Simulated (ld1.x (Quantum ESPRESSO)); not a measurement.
Building the RRKJ potential for Mg (Z = 12) (BLYP, scalar-relativistic).

* Element: magnesium (Mg)
* Generator: ld1.x (Quantum ESPRESSO) 7.5
* Type: norm-conserving RRKJ (Kleinman–Bylander form)
* Functional: BLYP
* Relativity: scalar-relativistic
* Frozen core: [He]
* Valence charge: 10
* Reference configuration: 2s2 2p6 3s2 3p0
* Partial waves: 2s (bound): rc 0.60 bohr; 2p (bound): rc 0.90 bohr
* Local potential: the p channel
* Core correction: Bessel-smoothed model core inside 0.60 bohr

Occupied shells without a wave of their own: 3s. They enter only through the test configuration that unscreens the potential, and ld1.x also counts them in the model core charge.

Problem. Does the generator finish with these settings?

Solution. Yes, a potential is produced.

Problem. Estimate the cutoffs (Ry, on a coarse ladder) from which the occupation-weighted sum of valence levels, in a spherical-Bessel basis at the reference potential, stays within 10 and 1 mRy of its value at 400 Ry.

Solution. 260 Ry and over 300 Ry.

Problem. Does the potential have ghost states?

Solution. No extra level below or beside the all-electron valence levels (s, p, d, f tested).

Problem. Which valence shell sets the plane-wave cutoff?

Solution. 2s: its level needs 300 Ry to come within 1 mRy, against 230 Ry for 3s.

Problem. Tests: 2s2 2p6 3s1 3p0; 2s2 2p6 3s0 3p0; 2s2 2p6 3s1.5 3p0; 2s2 2p5 3s2 3p0; 2s2 2p6 3s1 3p1; 2s1 2p6 3s2 3p0; 2s2 2p6 3s0 3p1. Which has the largest error in its energy relative to the reference configuration, and how large is it?

Solution. 2s2 2p6 3s0 3p0, with -515 meV (all-electron minus pseudo) on +23.11 eV.

ld1.x takes every shell without a wave as core, so the model core holds the 3s electrons as well and exchange and correlation see them twice. This cancels in the reference configuration, but the file is broken for other ones, and its errors say nothing about a proper core correction.

Cost: the run behind this took 1.7 s (wall time) on one thread (processor not recorded).
